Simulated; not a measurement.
W17+, configuration [Kr] 4d9 4f12 (not the ground configuration).

All-electron calculation, scalar-relativistic Kohn-Sham, B86b exchange with PBE correlation, spin-polarised, spherical densities, finite nucleus; open shells are filled with parallel spins first (spin-orbit coupling, left out, can overturn this in heavy ions); Fermi nuclear charge, rms radius 5.3658 fm. Program: a radial shooting solver on a logarithmic mesh with Libxc functionals.

Energy parts (eV):
part                       energy
total                  -436138.64
kinetic                 480644.84
electron-nucleus      -1055474.18
Hartree                 147110.74
exchange-correlation     -8420.04

Orbitals (lengths in bohr, moments of r in powers of bohr; r(max) is where P^2 peaks; r(90%) holds 90 % of the orbital's charge):
orbital	occ.	eigenvalue (eV)	<r^4>	r(90%)	r(max)
1s up	1	-69883.58	5.818e-07	0.0334	0.01146
1s down	1	-69883.58	5.818e-07	0.0334	0.01146
2s up	1	-12394.33	0.00008744	0.120	0.06567
2s down	1	-12393.53	0.00008743	0.120	0.06567
2p up	3	-10892.82	0.00006863	0.113	0.05387
2p down	3	-10892.18	0.00006862	0.113	0.05387
3s up	1	-3156.368	0.003207	0.295	0.1852
3s down	1	-3154.615	0.003202	0.294	0.1851
3p up	3	-2711.377	0.003447	0.301	0.1833
3p down	3	-2709.574	0.003440	0.301	0.1832
3d up	5	-2199.659	0.002658	0.283	0.1492
3d down	5	-2197.964	0.002652	0.282	0.1492
4s up	1	-953.7307	0.07149	0.637	0.4189
4s down	1	-949.6279	0.07165	0.637	0.4189
4p up	3	-805.7340	0.09226	0.680	0.4384
4p down	3	-801.7498	0.09259	0.681	0.4384
4d up	5	-617.8599	0.1230	0.734	0.4468
4d down	4	-613.9602	0.1238	0.736	0.4469
4f up	7	-406.6656	0.1865	0.819	0.4113
4f down	5	-402.9190	0.1900	0.823	0.4117

The highest occupied level is 4f down at -402.92 eV. The electron density at the nucleus is 1.515e+06 e/bohr^3 (large components only). Summed over all electrons, <r^2> = 9.168 bohr^2, which gives a Langevin (diamagnetic) susceptibility term of -7.26 x 10^-6 cm^3/mol. Spin moment in Bohr magnetons: 3. The spin density at the nucleus is -12.93 e/bohr^3 (1s -0.45, 2s -6.66, 3s -13.40, 4s 7.58). The density falls to 0.001 e/bohr^3 at r = 1.65 bohr.

Run on one thread of a shared host, so times are rough (Arm Neoverse N1): 0.3 s of CPU time, 0.3 s wall, 16 iterations on 2189 mesh points.
